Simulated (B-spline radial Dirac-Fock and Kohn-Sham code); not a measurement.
Method: Dirac-Fock ΔSCF + Breit + QED. Computed with a radial atomic solver. Free atoms and ions in their tabulated ground configurations, energies from the vacuum level.

Task: Order these levels by binding energy, lowest first.
A. Mo⁶⁺ 2p3/2
B. U⁺ 3p3/2
C. Er⁵⁺ 3s
D. Kr⁵⁺ 2p3/2
E. Hf 3p3/2
F. No 4p1/2

Result: D (1759.3 eV), F (1898.9 eV), E (2119.1 eV), C (2304.8 eV), A (2623.4 eV), B (4324.3 eV).
